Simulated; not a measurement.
Values are calculated unless marked as measured or tabulated.
Ca III, 18 electrons, occupied as [Ar].

Code: a radial shooting solver on a logarithmic mesh with Libxc functionals. Model: scalar-relativistic Kohn-Sham, r2SCAN, spin-polarised, spherical densities, finite nucleus; meta-GGA in the generalised Kohn-Sham scheme; Fermi nuclear charge, rms radius 3.4776 fm.

Energy parts (eV):
total: -18500.092
kinetic: 18627.341
electron-nucleus: -43658.245
Hartree: 7507.071
exchange-correlation: -976.259

Orbitals (lengths in bohr, moments of r in powers of bohr; r(max) is where P^2 peaks; r(90%) holds 90 % of the orbital's charge):
orbital,occ.,eigenvalue (eV),r(max),<r>,r(90%)
1s,2,-3982.768,0.05029,0.07685,0.137
2s,2,-436.3126,0.2994,0.3630,0.565
2p,6,-354.3403,0.2467,0.3273,0.539
3s,2,-63.8405,0.9926,1.154,1.73
3p,6,-43.7651,1.047,1.257,1.93
3d,0,-15.0512,1.205,1.688,2.84

The highest occupied level is 3p at -43.765 eV. For comparison, the ionisation energy in NIST's Atomic Spectra Database is 50.913 eV (measured). In exact Kohn-Sham theory the highest level is minus the ionisation energy, but local and semilocal functionals leave it too shallow, through self-interaction and a potential that decays too fast; potentials with the right tail come closer.

Run time: the run behind this took 0.12 s on one thread (processor not recorded).
